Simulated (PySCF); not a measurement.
Method: TPSSh-D3(BJ)/def2-TZVP // BP86-D3(BJ)/def2-SVP in PySCF. Gas-phase values, no solvent. One relaxed conformer stands for a flexible species; it need not be the lowest. 

Reference species: [Zr(formamidinato)(Br)3] (neutral, multiplicity 1).

```
Item                                                             Value
------------------------------------------------------------  --------
LUMO                                                          -2.81 eV
charge on the central atom (Mulliken)                           1.37 e
mean distance from the central atom to its bonded neighbours   2.444 Å
```

Changed species: [Zr(formamidinato)(F)3] (X = F; the reference has X = Br).

Q: Give the shifts of the LUMO, charge on the central atom (Mulliken) and mean distance from the central atom to its bonded neighbours.

A: the LUMO increases by 1.00 eV, to -1.81 eV; the charge on the central atom (Mulliken) goes up by 0.39 e, to 1.76 e; the mean distance from the central atom to its bonded neighbours drops by 0.283 Å, to 2.161 Å.
